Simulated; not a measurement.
A set of 12 reactions (redistribution), with CCSD(T)/CBS values in kJ/mol:

| reaction | ΔE |
| --- | --- |
| `O[SiH2][GeH2][OH]` + `N=C(Cl)[SeH]` → `[OH][GeH2][SeH]` + `N=C(Cl)[SiH2]O` | -121.9 |
| `[CH3][GeH2][S]S` + `O[CH2][GeH2][OH]` → `[OH][GeH2][S]S` + `[CH3][GeH2][CH2]O` | 1.8 |
| `[CH3][In]([CH3])[O][SiH3]` + `Cl[SiH2][GeH3]` → `[CH3][InH][O][SiH3]` + `C[SiH](Cl)[GeH3]` | -16.5 |
| `C[SiH](Cl)[SiH2]F` + `F[C]1=[C](F)[GeH2]1` → `C[SiH](F)[SiH2]F` + `F[C]1=[C](Cl)[GeH2]1` | -70.1 |
| `CC[SiH](F)S` + `C[SiH](N)[CH2][AlH2]` → `CC[SiH](F)[AlH2]` + `C[SiH](N)CS` | 147.1 |
| `Cl[SiH2][CH2][GeH3]` + `[AlH2][CH2]CI` → `[AlH2][CH2][CH2][GeH3]` + `Cl[SiH2]CI` | 28.4 |
| `Cl[SiH2][CH2][GeH3]` + `C[SiH2]S[SiH](Cl)Cl` → `Cl[SiH2]S[SiH](Cl)Cl` + `C[SiH2][CH2][GeH3]` | 14.9 |
| `O[SiH2][GeH2][OH]` + `[SiH3]/C=C\S` → `O[SiH2][GeH2][SH]` + `O/C=C/[SiH3]` | -20.7 |
| `O[SiH2][GaH][Br]` + `F[SiH2][SeH]` → `[F][GaH][Br]` + `O[SiH2][SiH2][SeH]` | 61.7 |
| `C[SiH](Cl)[SiH2]F` + `ClB1C=C1` → `F[SiH2][SiH](Cl)Cl` + `CB1C=C1` | -22.9 |
| `O[SiH2][SiH](O)O` + `C[SiH2]O[SiH2]O` → `O[SiH2]O[SiH](O)O` + `C[SiH2][SiH2]O` | -37.8 |
| `CC[SiH](F)S` + `C[SiH2][SiH2]N` → `N[SiH2][SiH](F)S` + `CC[SiH2]C` | 9.3 |

Calculated with an electronic-structure code (gas phase, PBE0-D4/def2-TZVP geometries, no zero-point term in ΔE). CBS: MP2 limit from def2 TZ/QZ plus the TZ coupled-cluster correction, frozen cores. Double bonds are as drawn, so ΔE can hold a change between cis and trans. DFT in def2-TZVPP. B3LYP here is the variant with VWN-RPA as its local correlation; programs differ in this. Elements past krypton have def2 core potentials. For Br, Ga, Ge, I, In, Se outer-core shells are correlated without core-valence functions, which leaves a few kJ/mol of doubt a bond. Scalar relativity is left out up to krypton. Each species was taken in one conformer, which may not be the lowest.

**Question.** Give the mean, mean absolute and largest difference (level minus CCSD(T)/CBS, kJ/mol) for: PBE-D4, r2SCAN-D4, B3LYP-D4, ωB97X-V, B2PLYP, PBE, r2SCAN, PBE0, B3LYP, HF/def2-TZVPP, MP2/def2-TZVPP, CCSD(T)/def2-TZVPP, MP2/CBS(def2), CCSD/CBS(def2). (An estimate is asked.)

**Answer.** The program gave:
```
             level  mean  mean absolute  largest
            PBE-D4  -1.4            7.3    -14.5
         r2SCAN-D4  -0.7            4.1     -8.8
          B3LYP-D4  -0.8            3.0     -6.1
           ωB97X-V  -0.8            3.6     10.1
            B2PLYP   0.2            1.1      3.1
               PBE  -0.7            6.8    -15.2
            r2SCAN  -0.5            4.0     -8.0
              PBE0  -0.9            5.0    -11.9
             B3LYP   0.3            2.8     -7.3
     HF/def2-TZVPP  -0.6            6.3    -16.5
    MP2/def2-TZVPP   0.6            2.7      9.8
CCSD(T)/def2-TZVPP  -0.2            1.6     -5.3
     MP2/CBS(def2)   0.8            2.8     11.1
    CCSD/CBS(def2)   0.1            1.1      3.5
```

The largest T1 diagnostic in the set is 0.014, for `[CH3][InH][O][SiH3]` (customary mark 0.02).

CCSD(T)/CBS is a level of theory with its own doubt, and the functionals carry their triple-zeta basis error, so these figures describe this set and don't rank the functionals.

Wall times of runs on species here (4 to 15 atoms): PBE-D4/def2-TZVPP single point (44 runs), 1.1 to 16 s each on 2 to 4 threads, plus one NVIDIA H100 GPU for 5 of the runs; PBE0-D4/def2-TZVPP single point (44 runs), 1.2 to 16 s each on 2 to 4 threads, plus one NVIDIA H100 GPU for 5 of the runs; r2SCAN-D4/def2-TZVPP single point (44 runs), 1.8 to 18 s each on 2 to 4 threads, plus one NVIDIA H100 GPU for 5 of the runs; wB97X-V/def2-TZVPP single point (44 runs), 2.6 to 14 s each on 2 to 4 threads, plus one NVIDIA H100 GPU for 5 of the runs; CCSD(T)/def2-TZVPP single point (44 runs), 3.2 s to 19 min each on 2 to 4 threads, plus one NVIDIA H100 GPU for 6 of the runs; PBE0-D4/def2-TZVP vibrational analysis (30 runs), 21 s to 5 min each on 2 to 4 threads, plus one NVIDIA H100 GPU for 2 of the runs. They ran on various AMD EPYC, Arm Neoverse and Intel Xeon processors (where recorded). Some hosts and some GPUs were shared with other jobs. The program was a development build.
